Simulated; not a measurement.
`[AlH2][SiH]([SiH3])CCl` + NH₃ → `N[SiH]([AlH2])[SiH3]` + `CCl`  (ligand exchange at the Si–C bond)

Isolated molecules relaxed with PBE0-D4/def2-TZVP; ΔE leaves out vibrations. CCSD(T)/CBS is the MP2 limit (def2-TZVPP, def2-QZVPP) plus CCSD(T) − MP2 in def2-TZVPP, frozen cores. This one scheme is used for every species. DFT in def2-TZVPP. B3LYP here is the variant with VWN-RPA as its local correlation; programs differ in this. One conformer a species, not always the lowest. Close contacts that the SMILES don't draw, and that count in the energies: Cl···Al 2.56 Å in `[AlH2][SiH]([SiH3])CCl`.

`[AlH2][SiH]([SiH3])CCl`:

Cartesian coordinates in Å:
```
Al -0.514 0.444 -2.221
Si 0.465 0.521 0.034
Si 1.618 -1.237 1.056
C -1.315 0.597 0.777
Cl -2.379 1.135 -0.605
H -1.040 -0.968 -2.728
H -0.395 1.673 -3.219
H 1.126 1.801 0.432
H 2.983 -1.353 0.475
H 0.892 -2.515 0.818
H 1.750 -1.048 2.528
H -1.712 -0.371 1.078
H -1.479 1.322 1.573
```

NH₃:

Z-matrix (Å, degrees):
```
N
H 1 1.013
H 1 1.013 2 107.1
H 1 1.013 2 107.1 3 -114.5
```

`N[SiH]([AlH2])[SiH3]`:

Z-matrix (Å, degrees):
```
Si
Al 1 2.468
Si 1 2.345 2 108.4
N 1 1.742 2 118.6 3 123.1
H 1 1.496 2 108.2 3 -114.7
H 2 1.593 1 120.9 3 63.5
H 2 1.594 1 121.1 3 -115.1
H 3 1.488 1 112.9 2 -171.0
H 3 1.489 1 109.4 2 -49.6
H 3 1.492 1 109.9 2 68.3
H 4 1.009 1 118.0 2 63.2
H 4 1.009 1 117.7 2 -71.6
```

`CCl`:

Cartesian coordinates in Å:
```
C 0.001 -0.145 -0.013
Cl -0.010 1.620 0.147
H 0.194 -0.582 0.964
H 0.784 -0.426 -0.713
H -0.969 -0.467 -0.385
```

Problem. Is it downhill or uphill in electronic energy at CCSD(T)/CBS, and by how much? (Best estimate.)

Solution. The calculation gave: Downhill: ΔE = -2.6 kcal/mol.

Problem. What do these levels give: r2SCAN-D4, PBE0-D4, B3LYP-D4, ωB97M-V, B2PLYP, r2SCAN, B3LYP, SCS-MP2/def2-TZVPP, CCSD/def2-TZVPP, MP2/def2-QZVPP, MP2/CBS(def2), CCSD/CBS(def2)? (An estimate is asked.)

Solution. Computed: r2SCAN-D4 -2.5, PBE0-D4 -2.0, B3LYP-D4 -4.4, ωB97M-V -2.1, B2PLYP -5.1, r2SCAN -2.9, B3LYP -6.6, SCS-MP2/def2-TZVPP -4.0, CCSD/def2-TZVPP -4.2, MP2/def2-QZVPP -2.3, MP2/CBS(def2) -2.2, CCSD/CBS(def2) -4.1 kcal/mol.

Largest T1 diagnostic among the species: 0.013.

In def2-TZVPP, CCSD(T) changes the Hartree–Fock value by +7.7 kcal/mol (the triples alone add +1.5 kcal/mol) and MP2 changes it by +8.1 kcal/mol. The D4 term adds +2.3 kcal/mol with B3LYP and +1.2 kcal/mol with PBE0; it sums over pairs of atoms, weighted by their polarisabilities, and B3LYP, whose exchange is more repulsive, gets the larger term.

Wall-clock times of runs on species here (4 to 13 atoms): PBE0-D4/def2-TZVPP single point (4 runs), 0.46 to 3.9 s each on 2 to 4 threads; B3LYP-D4/def2-TZVPP single point (4 runs), 0.83 to 6.5 s each on 2 to 4 threads; wB97M-V/def2-TZVPP single point (4 runs), 1.9 to 15 s each on 2 to 4 threads; PBE0-D4/def2-TZVP vibrational analysis (3 runs), 7.5 s to 3.1 min each on 2 to 4 threads; MP2/def2-QZVPP single point (2 runs), 24 to 26 s each on 4 threads; CCSD(T)/def2-TZVPP single point (4 runs), 1.6 s to 7.6 min each on 2 to 4 threads. They ran on various AMD EPYC and Arm Neoverse processors (where recorded). Some hosts were shared with other jobs. The program was a development build.
